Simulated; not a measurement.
Rn II, 85 electrons, occupied as [Hg] 6p5.

All-electron calculation, scalar-relativistic Kohn-Sham, LDA (Slater exchange, Perdew-Wang correlation), spin-polarised, spherical densities, finite nucleus; open shells are filled with parallel spins first (spin-orbit coupling, left out, can overturn this in heavy ions); Fermi nuclear charge, rms radius 5.6915 fm. Program: a radial shooting solver on a logarithmic mesh with Libxc functionals.

Energy parts (eV):
total: -640413.28
kinetic: 733605.64
electron-nucleus: -1605704.91
Hartree: 242761.29
exchange-correlation: -11075.30

Orbitals (lengths in bohr, moments of r in powers of bohr; r(max) is where P^2 peaks):
| orbital | occ. | eigenvalue (eV) | <r> | r(max) |
|---|---|---|---|---|
| 1s up | 1 | -98486.27 | 0.01505 | 0.009136 |
| 1s down | 1 | -98486.24 | 0.01505 | 0.009136 |
| 2s up | 1 | -17945.26 | 0.06330 | 0.05346 |
| 2s down | 1 | -17945.25 | 0.06330 | 0.05346 |
| 2p up | 3 | -15231.79 | 0.05801 | 0.04491 |
| 2p down | 3 | -15231.77 | 0.05801 | 0.04491 |
| 3s up | 1 | -4408.095 | 0.1633 | 0.1509 |
| 3s down | 1 | -4408.080 | 0.1633 | 0.1509 |
| 3p up | 3 | -3640.463 | 0.1660 | 0.1520 |
| 3p down | 3 | -3640.446 | 0.1660 | 0.1520 |
| 3d up | 5 | -2901.801 | 0.1506 | 0.1239 |
| 3d down | 5 | -2901.785 | 0.1506 | 0.1239 |
| 4s up | 1 | -1057.192 | 0.3570 | 0.3376 |
| 4s down | 1 | -1057.168 | 0.3570 | 0.3376 |
| 4p up | 3 | -805.6705 | 0.3819 | 0.3578 |
| 4p down | 3 | -805.6444 | 0.3819 | 0.3578 |
| 4d up | 5 | -528.6671 | 0.3990 | 0.3623 |
| 4d down | 5 | -528.6386 | 0.3990 | 0.3623 |
| 4f up | 7 | -226.5288 | 0.4072 | 0.3203 |
| 4f down | 7 | -226.4983 | 0.4072 | 0.3203 |
| 5s up | 1 | -211.0810 | 0.7684 | 0.7191 |
| 5s down | 1 | -211.0163 | 0.7683 | 0.7191 |
| 5p up | 3 | -137.3229 | 0.8704 | 0.8001 |
| 5p down | 3 | -137.2495 | 0.8701 | 0.8001 |
| 5d up | 5 | -55.8432 | 1.077 | 0.9354 |
| 5d down | 5 | -55.7024 | 1.075 | 0.9351 |
| 6s up | 1 | -31.2923 | 1.834 | 1.637 |
| 6s down | 1 | -30.7937 | 1.831 | 1.633 |
| 6p up | 3 | -16.4069 | 2.340 | 2.018 |
| 6p down | 2 | -15.8727 | 2.349 | 2.016 |

The highest occupied level is 6p down at -15.873 eV. Spin moment in Bohr magnetons: 1.

The calculation behind this took 3 s of wall time on one thread (processor not recorded).
